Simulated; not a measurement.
Isolated molecules relaxed with PBE0-D4/def2-TZVP; ΔE leaves out vibrations. CCSD(T)/CBS adds triple-zeta CCSD(T) − MP2 to the extrapolated MP2 energy (def2 sets, frozen cores). DFT in def2-TZVPP. B3LYP here is the variant with VWN-RPA as its local correlation; programs differ in this. One conformer a species, not always the lowest.

Reaction (formal exchange of groups at a C–Si bond): `C[Si]1(Cl)CN1` + `C=CC(=O)OC` → `C=CC(=O)OCC` + `Cl[SiH]1CN1`

(1) Is it downhill or uphill in electronic energy at CCSD(T)/CBS, and by how much? (Estimate.)

(2) What do these levels give: PBE-D4, PBE0-D4, B3LYP-D4, PBE, r2SCAN, MP2/CBS(def2)? (Estimate.)

Largest T1 diagnostic among the species: 0.015.

Results:

(1) Computed: Uphill: ΔE = +0.41 eV.

(2) Computed: PBE-D4 0.42, PBE0-D4 0.43, B3LYP-D4 0.42, PBE 0.41, r2SCAN 0.43, MP2/CBS(def2) 0.44 eV.

Wall-clock times of runs on species here: PBE0-D4/def2-TZVP vibrational analysis (3 runs), 2.3 to 2.8 min each. They ran on 2 to 4 threads of various AMD EPYC, Arm Neoverse and Intel Xeon processors. Shared hosts; development build.
